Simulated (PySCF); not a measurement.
The PySCF input:
```python
from pyscf import gto, scf, dft

mol = gto.Mole()
mol.atom = '''
    P     0.003008   -0.000801    0.114347
    H    -0.022380    1.002212   -0.850635
    H    -0.022740   -0.990204   -0.864575
'''
mol.basis = 'def2-svpd'
mol.charge = 0
mol.spin = 1
mol.verbose = 4
mol.max_memory = 1800
mol.build()

mf = dft.UKS(mol)
mf.xc = 'pbe0'
mf = mf.density_fit(auxbasis='def2-universal-jkfit')
mf.kernel()
```

Question: What dipole moment does DF-PBE0/def2-SVPD in PySCF give?

Answer: 0.65 D

Question: Estimate the total energy that DF-PBE0/def2-SVPD returns for this input.

Answer: -342.2639 Eh

Question: Give the Mulliken (on the basis functions themselves) charges in atom order at the level DF-PBE0/def2-SVPD.

Answer: P1 -0.23, H2 0.11, H3 0.11

These values belong to the state on which the SCF converged, which isn't shown to be the lowest.
